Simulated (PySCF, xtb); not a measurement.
Be(OMe)(SiH3) (CH₆BeOSi), SMILES C[O][Be][SiH3].

GFN2-xTB in xtb at its own geometry gives an orbital gap of 4.44 eV and a dipole moment of 4.07 D.

Geometry optimised at ωB97X-D3(BJ)/def2-SVP. Other conformers were not sampled.

What does M06-2X/def2-TZVPD in PySCF give? (The exact figures need the calculation; the answer reports its results.)

gap 8.86 eV (levels -8.87 and -0.01 eV), dipole 2.11 D.
